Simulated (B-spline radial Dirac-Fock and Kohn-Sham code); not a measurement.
# Es⁵⁴⁺: eigenvalues, ΔSCF and the reference

System: the Es⁵⁴⁺ ion, configuration 1s2 2s2 2p6 3s2 3p6 3d10 4s2 4p6 4d9.

The density-functional columns are spherical, spin-unpolarised Dirac-Kohn-Sham results without Breit or QED terms: −ε is minus the orbital energy of the initial state and ΔSCF the difference of two total energies. The reference in the last column comes from multi-electron Dirac-Fock with separately optimised hole states, Breit and Lamb-shift corrections added in first order. All numbers are from a radial atomic solver, in eV; a selection of levels is shown. For the 1s level of heavy atoms much of the gap between ΔSCF and the reference is the Breit and QED part, -957.7 eV here; for other levels the error of the functional can be larger.

```
level    LDA −ε  LDA ΔSCF  Dirac-Fock
    K  141282.7  142191.4    141227.7
   L1   29407.1   29611.6     29623.6
   L2   28568.8   28829.6     28696.3
   L3   23024.6   23224.8     23214.2
   M1    9614.2    9695.7      9759.3
   M2    9229.1    9316.3      9344.5
   M3    7903.2    7979.1      8019.3
   M4    7303.1    7391.0      7391.7
   N1    4289.0    4331.7      4362.7
   N2    4113.8    4157.3      4170.6
   N3    3687.6    3726.9      3746.4
 N4,5    3368.7    3409.0      3405.8
```

Values without a named source are computed, but for edge energies of neutral atoms, which are taken from tables.
